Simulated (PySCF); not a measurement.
Several structures and their simulated spectra, in scrambled order.

A. `C/C=C/C#N`
B. `InChI=1S/C5H10NPSi/c1-5(3-6)2-4(5)8-7/h4H,2,7-8H2,1H3/t4-,5+/m1/s1`
C. SMILES CC1=NN([SiH3])CC1

Spectrum 1. 1H NMR (500 MHz, computed): δ 5.02 (m, 1H), 3.99 (m, 1H), 1.59 (s, 3H), 1.53 (m, 1H), 1.22 (m, 2H), 0.66 (m, 1H), 0.51 (m, 1H). 13C{1H} NMR (computed): δ 129.3 (C), 25.8 (CH2), 23.4 (CH3), 12.7 (CH), 8.5 (C).

Spectrum 2. 1H NMR (500 MHz, computed): δ 6.97 (m, 1H), 5.44 (d, 1H), 2.09 (d, 3H). 13C{1H} NMR (computed): δ 161.5 (CH), 122.2 (C), 107.3 (CH), 23.6 (CH3).

Spectrum 3. 1H NMR (500 MHz, computed): δ 4.84 (s, 3H), 3.55 (m, 2H), 2.74 (m, 2H), 2.00 (s, 3H). 13C{1H} NMR (computed): δ 145.3 (C), 50.0 (CH2), 39.7 (CH2), 17.9 (CH3).

PySCF calculation with shieldings: GIAO PBE0/pcSseg-1 and GFN2-xTB geometry; gas phase, averaged over atoms made equivalent by symmetry, fast rotation or ring inversion, a single conformation, relativity neglected.

Scale: 1H and 13C against TMS (reference shieldings calculated alike). Splittings of carbon signals by F and P are missing where no couplings were computed. Where no couplings were computed, multiplicities follow the n + 1 count of equivalent neighbours, and m marks all less simple cases (inequivalent or close neighbours, rings, F or P nearby). Shifts are as computed. Against solution values, carbons near 30 ppm lie about +3 ppm off and those near 130 ppm about +5 ppm. Of 1211 compounds with measured shifts, 218 miss one by over three times the rms of a fit or turn the order of signals round; such compounds aren't used in these exercises.

**Question.** Which spectrum belongs to which compound?

**Answer.** 1–B, 2–A, 3–C.

- Spectrum 1 (B): 5 13C signals; δC 129.3 is a nitrile carbon; δC 25.8 is a three-membered-ring carbon.
- Spectrum 2 (A): 4 13C signals; δC 161.5 is an alkene CH; δC 122.2 is a nitrile carbon.
- Spectrum 3 (C): 4 13C signals; δC 50.0 is an sp3 CH2 bonded to N; δC 39.7 is an sp3 CH2 in a ring.

Cost: 3 timed runs behind this (PBE0/pcSseg-1 NMR shielding; inputs of 10 to 18 atoms) took 8.4 s to 2.2 min of wall time each, on one thread of Arm Neoverse V1 or Intel Xeon at 2.5 GHz (where recorded). Some hosts were shared with other jobs, which can slow a run.
